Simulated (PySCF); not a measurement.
## Structure from 2D NMR

Compound of formula C$_{3}$H$_{7}$NO$_{2}$Si. Correlations simulated from computed shifts and the bond graph:

HSQC (one-bond C–H):
```
  δH     δC
7.87  153.9
6.97  153.9
4.01   80.4
4.00   80.4
```

COSY cross peaks (H two or three bonds apart, from the bond graph; peaks can be absent where the dihedral angle is near 90°):
```
  δH    δH
7.87  6.97
4.01  4.00
```

HMBC (two and three bonds, from the bond graph):
```
  δH     δC
7.87  169.1
6.97  169.1
5.16  169.1
4.01  169.1
4.00  169.1
```

Carbons without hydrogens: δ 169.1.

Computational details: shielding tensors at PBE0/pcSseg-1 (GIAO), geometry: GFN2-xTB, in PySCF 2.14.0 with density-fitted response routines (fast rotation and ring inversion assumed for equivalent nuclei, gas phase, one computed conformer, relativity neglected).

Referencing at the same level of theory: TMS for 1H (31.72 ppm) and 13C (186.93 ppm).

Exchangeable hydrogens are left out of these lists.

Assemble the structure.

## Answers

`C=NC(=C)O[SiH2]O`.

Atom-mapped SMILES (the numbers label the heavy atoms): `[CH2:1]=[N:2][C:3](=[CH2:4])[O:5][SiH2:6][OH:7]`. Hydrogens are named by the atom that carries them. Ha(C1) is cis to C3; Ha(C4) is cis to N2; Hb(C1) is trans to C3; Hb(C4) is trans to N2.

- δC 169.1 is C3, an alkene carbon bearing oxygen.
- δC 153.9 is C1, a C=N carbon (δH 7.87, 6.97).
- δC 80.4 is C4, a β carbon of an enol-ether or enamine type C=C (δH 4.01, 4.00).
- HMBC from δH 7.87 reaches the proton-free carbon C3.
- HMBC from δH 6.97 reaches the proton-free carbon C3.
- HMBC from δH 5.16 reaches the proton-free carbon C3.
- HMBC from δH 4.01 reaches the proton-free carbon C3.
- COSY links 7.87–6.97, 4.01–4.00.

This is the structure that produced the data.

Exchangeable OH/NH protons stand at their gas-phase positions; hydrogen bonding in a real sample shifts them, mostly to higher δ. Shifts are as computed. Against solution values, carbons near 30 ppm lie about +3 ppm off and those near 130 ppm about +5 ppm. Of 1211 compounds with measured shifts, 218 miss one by over three times the rms of a fit or turn the order of signals round; such compounds aren't used in these exercises.

Timing: the PBE0/pcSseg-1 NMR shielding run behind this (14 atoms in its input) needed 21 s on one thread of Arm Neoverse V1, with a peak memory of 0.73 GiB. The host was shared, so the time is rough.
